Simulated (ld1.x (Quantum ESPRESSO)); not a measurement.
Pseudopotential generation for Cm (Z = 96): TM semilocal, revPBE, scalar-relativistic.

- Element: Cm
- Generator: ld1.x (Quantum ESPRESSO) 7.5
- Type: norm-conserving Troullier–Martins (semilocal form)
- Functional: revPBE
- Relativity: scalar-relativistic
- Frozen core: [Xe] 4f14 5d10 6s2
- Valence charge: 16
- Reference configuration: 5f7 6p6 6d1 7s2 7p0
- Partial waves: 7s (bound): rc 3.24 bohr; 6d (bound): rc 4.06 bohr; 5f (bound): rc 1.22 bohr; 6p (bound): rc 1.68 bohr
- Local potential: the p channel
- Core correction: none

Poles of the logarithmic derivatives, all-electron (AE) and pseudo (PS). s: poles at 0.1, 3.1 (AE) and 0.1, 2.6 (PS) Ry. p: poles at 0.9, 4.3 (AE) and 0.9, 4.2 (PS) Ry. d: poles at 0.0, 2.3 (AE) and 0.0, 2.3 (PS) Ry. f: poles at -0.5, 1.6, 4.4 (AE) and -0.5, 1.6, 4.4 (PS) Ry. Test radius 4.39 bohr.

* Cutoffs needed: 160 Ry and 180 Ry (the cutoffs (Ry, on a coarse ladder) from which the occupation-weighted sum of valence levels, in a spherical-Bessel basis at the reference potential, stays within 10 and 1 mRy of its value at 400 Ry)
* Ghost test: no extra level below or beside the all-electron valence levels (s, d, f, p tested); the semilocal form is local in each channel, so this says nothing of the separable form that plane-wave codes build from it (spherical-Bessel basis up to 400 Ry, 20 bohr box)
* Configuration tests: 2 of 7 tests not solved or not reliable; not counted: 5f7 6p6 6d1 7s1 7p1 (pseudo-atom not self-consistent, printed error -13.4 eV); 5f7 6p6 6d0 7s2 7p1 (solver errors, printed error -1.9 eV)

The calculation behind this took 3.7 s on one thread (processor not recorded).
